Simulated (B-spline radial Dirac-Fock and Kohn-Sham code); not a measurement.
**Cf: scattering cross sections and density moments**

System: the free californium atom, configuration [Rn] 5f10 7s1 7p1 (an excited configuration).

Level of theory: Dirac-Fock orbitals of the configuration average with a finite nucleus; a B-spline atomic structure program.

- Sum of ⟨r⟩: 60.37 bohr
- Sum of ⟨r²⟩: 117.0 bohr²
- Sum of ⟨1/r⟩: 884.85 per bohr
- Langevin diamagnetic susceptibility: -92.7 × 10⁻⁶ cm³/mol
- Lamb shielding (α²/3)Σ⟨1/r⟩: 15710 ppm

Coherent scattering is the Thomson cross section weighted by f₀², without anomalous dispersion; incoherent scattering is Klein-Nishina weighted by S. The Lamb formula is the non-relativistic shielding expression. Electron correlation is left out.

| hν (keV) | coherent (b) | incoherent (b) | incoherent per electron (b) |
| --- | --- | --- | --- |
| 8.0478 | 2975 | 15.18 | 0.155 |
| 10 | 2499 | 17.83 | 0.182 |
| 17.4793 | 1449 | 25.49 | 0.260 |
| 30 | 735.2 | 32.42 | 0.331 |
| 50 | 357.6 | 37.54 | 0.383 |
| 200 | 35.77 | 36.33 | 0.371 |
| 500 | 6.719 | 27.46 | 0.280 |
| 1000 | 1.791 | 20.43 | 0.208 |

Incoherent scattering overtakes coherent scattering between 50 and 200 keV.

Values without a named source are computed, but for edge energies of neutral atoms, which are taken from tables.
